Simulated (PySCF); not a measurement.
C2H5NOSi, SMILES C[SiH2]N=C=O. Atoms are numbered in the order given.

```xyz
10

Si    -0.5999    -1.0938     0.0000
C      0.9598    -2.1186     0.0000
N     -0.1913     0.5849     0.0000
C      0.0661     1.7527     0.0000
O      0.3225     2.8932     0.0000
H     -1.4223    -1.3654    -1.2150
H     -1.4223    -1.3654     1.2150
H      0.7127    -3.1918     0.0000
H      1.5674    -1.9044    -0.8922
H      1.5674    -1.9044     0.8922
```
Charge 0, spin multiplicity 1.

Geometry: PBE0-D3(BJ)/def2-SVP. One conformer was computed; it need not be the lowest.

These are PySCF with M06-2X/def2-TZVP values and carry that method's errors.

Atomic charges (e):

| atom | meta-Löwdin | IAO |
|---|---|---|
| Si1 | 0.82 | 0.99 |
| C2 | -0.61 | ___ |
| N3 | -0.53 | -0.61 |
| C4 | 0.52 | ___ |
| O5 | -0.38 | ___ |
| H6 | -0.11 | -0.14 |
| H7 | -0.11 | -0.14 |
| H8 | 0.13 | 0.16 |
| H9 | 0.13 | 0.16 |
| H10 | 0.13 | 0.16 |

Problem. Some entries are withheld; supply them. (The exact figures need the calculation; the answer reports its results.)

Solution. 
- C2, IAO: -0.74
- C4, IAO: 0.56
- O5, IAO: -0.40

Computed Mayer and Wiberg (Löwdin basis) orders of the bonds:
```tsv
bond	Mayer	Wiberg
Si1–C2	1.00	1.25
Si1–N3	1.02	1.28
N3–C4	2.12	2.51
C4–O5	2.12	2.84
Si1–H6	0.96	0.92
Si1–H7	0.96	0.92
C2–H8	0.94	0.90
C2–H9	0.94	0.90
C2–H10	0.94	0.90
```
